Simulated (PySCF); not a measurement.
Magnetic shielding above rings: a mixed set.

NICS = −σ at a ghost point: NICS(0) at the centroid of the ring atoms, NICS(1) 1 Å to either side along the normal of their mean plane, zz for the tensor component along that normal. Level: GIAO PBE0/pcSseg-1 (PySCF, non-relativistic, gas phase) on the GFN2-xTB geometries, one conformer each. Atom numbers follow the mapped SMILES.

Problem. Order these rings by mean NICS(1)zz, lowest (most negative) first (ppm).
A. ring C2–C3–Si4–N5–Si6 in `[F:1][C@@H:2]1[CH2:3][SiH2:4][NH:5][Si@@H:6]1[F:7]`
B. ring C5–C6–C7–Si8 in `[CH3:1][C:2](=[O:3])[O:4][C@@H:5]1[CH2:6][CH2:7][Si:8]1([NH2:9])[NH2:10]`
C. ring C3–C4–C5–P8–C9 in `[CH3:1][CH2:2][c:3]1[cH:4][c:5]([O:6][CH3:7])[pH:8][c:9]1[CH3:10]`
D. ring P3–C5–C6–C7–C8–C9–C10 in `[CH:1]#[C:2][P:3]1(=[O:4])[CH2:5][CH2:6][CH2:7][CH2:8][CH2:9][CH2:10]1`
E. ring C5–C6–C7–C8–C10–C11 in `[O:1]=[P@@:2]([O-:3])([OH:4])[c:5]1[cH:6][cH:7][c:8]([Cl:9])[cH:10][cH:11]1` (charge -1)
F. ring C6–C7–C8 in `[O:1]=[C:2]1[CH2:3][CH2:4][P:5]([CH:6]2[CH2:7][CH2:8]2)[CH2:9][CH2:10]1`
G. ring P4–C6–C7–C8–C10 in `[CH2:1]=[C:2]([CH3:3])[P@@:4]1(=[O:5])[CH2:6][CH:7]=[C:8]([CH3:9])[CH2:10]1`

Solution. E (-26.5), F (-23.2), C (-8.4), G (-3.2), A (-0.7), B (1.1), D (3.7).

```json
{"SMILES": "O=[P@@]([O-])(O)c1ccc(Cl)cc1", "ring": "6-membered carbocycle; formal bonds all aromatic", "NICS(0)": "-9.2", "NICS(1)": "-11.1", "NICS(1)zz": "-26.5", "HOMA": "0.99", "rms pucker (Å)": "0.00", "ring atoms with four or more neighbours": "0"}
{"SMILES": "O=C1CCP(C2CC2)CC1", "ring": "3-membered carbocycle; formal bonds all single", "NICS(0)": "-44.4", "NICS(1)": "-8.8", "NICS(1)zz": "-23.2", "HOMA": "–", "rms pucker (Å)": "0.00", "ring atoms with four or more neighbours": "3"}
{"SMILES": "CCc1cc(OC)[pH]c1C", "ring": "5-membered ring with P; bonds drawn aromatic by RDKit's count", "NICS(0)": "-4.8", "NICS(1)": "-5.3", "NICS(1)zz": "-8.4", "HOMA": "0.00", "rms pucker (Å)": "0.04", "ring atoms with four or more neighbours": "0"}
{"SMILES": "C=C(C)[P@@]1(=O)CC=C(C)C1", "ring": "5-membered ring with P; formal bonds 1 double, 4 single", "NICS(0)": "-2.2", "NICS(1)": "-2.9", "NICS(1)zz": "-3.2", "HOMA": "–", "rms pucker (Å)": "0.12", "ring atoms with four or more neighbours": "3"}
{"SMILES": "F[C@@H]1C[SiH2]N[Si@@H]1F", "ring": "5-membered ring with N and 2 Si; formal bonds all single", "NICS(0)": "-4.0", "NICS(1)": "-2.8", "NICS(1)zz": "-0.7", "HOMA": "–", "rms pucker (Å)": "0.17", "ring atoms with four or more neighbours": "4"}
{"SMILES": "CC(=O)O[C@@H]1CC[Si]1(N)N", "ring": "4-membered ring with Si; formal bonds all single", "NICS(0)": "-2.3", "NICS(1)": "-2.5", "NICS(1)zz": "1.1", "HOMA": "–", "rms pucker (Å)": "0.12", "ring atoms with four or more neighbours": "4"}
{"SMILES": "C#CP1(=O)CCCCCC1", "ring": "7-membered ring with P; formal bonds all single", "NICS(0)": "-2.2", "NICS(1)": "-2.1", "NICS(1)zz": "3.7", "HOMA": "–", "rms pucker (Å)": "0.33", "ring atoms with four or more neighbours": "7"}
```

NICS(0) gives another order. The isotropic NICS(1) gives the same order. HOMA uses Krygowski's 1993 parameters; it is left out where a ring has a four-coordinate atom, a triple bond, no multiple bond or a kind of bond without parameters. NICS(1) and NICS(1)zz are means over the two faces.

Timing: 7 timed runs behind this (PBE0/pcSseg-1 NMR shielding; inputs of 14 to 23 atoms) took 42 s to 3.8 min of wall time each (median 79 s), on one thread of Arm Neoverse V1 or Arm Neoverse V2 (where recorded). Some machines were shared with other jobs, which can slow a run.
